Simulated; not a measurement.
Reactions of `O[SiH](F)[SiH](O)F`.

Gas-phase electronic energies from the program, PBE0-D4/def2-TZVP geometries. CCSD(T)/CBS adds triple-zeta CCSD(T) − MP2 to the extrapolated MP2 energy (def2 sets, frozen cores). This one scheme is used for every species. Open shells (•) are unrestricted, without spin–orbit coupling. For Ge outer-core shells are correlated without core-valence functions, which leaves a few kJ/mol of doubt a bond. Scalar relativity is left out up to krypton. Each species was taken in one conformer, which may not be the lowest.

| reaction | CCSD/CBS(def2) (kJ/mol) | CCSD(T)/CBS(def2) (kJ/mol) |
| --- | --- | --- |
| `O[Si@H](F)[Si@@H](O)F` + `[NH2][GeH2][OH]` → `[OH][GeH2][NH][SiH](O)F` + `O[SiH2]F` | -133 | -132 |
| `O[Si@H](F)[Si@@H](O)F` → 2 `O[SiH]F`• | 337 | 341 |
| `O[Si@H](F)[Si@@H](O)F` + `C=N` → `C=N[SiH](O)F` + `O[SiH2]F` | -85 | -83 |
| `O[Si@H](F)[Si@@H](O)F` + `S[SiH2]Cl` → `O[SiH](F)S[SiH2]Cl` + `O[SiH2]F` | -101 | -102 |
| `O[Si@H](F)[Si@@H](O)F` → `O[SiH](F)F` + `O[SiH]` | 145 | 147 |
| `O[Si@H](F)[Si@@H](O)F` → `O[SiH](O)[SiH](F)F` | 4 | 4 |
| `O[Si@H](F)[Si@@H](O)F` + CH₄ → `C[Si@H](O)[Si@H](O)F` + H–F | 147 | 144 |
| `O[Si@H](F)[Si@@H](O)F` + H₂O → `O[SiH](O)[SiH](O)F` + H–F | 39 | 37 |
| `O[Si@H](F)[Si@@H](O)F` + `CBO` → `CBO[SiH](O)F` + `O[SiH2]F` | -148 | -144 |
| `O[Si@H](F)[Si@@H](O)F` → `O[SiH2]F` + `O[Si]F` | 107 | 108 |

Largest T1 diagnostic: 0.016, for `O[SiH]`.

Wall-clock times of runs on species here: PBE0-D4/def2-TZVP vibrational analysis (15 runs), 0.8 s to 5.1 min each. They ran on 2 to 4 threads of various Arm Neoverse and Intel Xeon processors (where recorded), plus one NVIDIA H100 GPU for one of the runs. Some shared hosts and GPUs; development build.
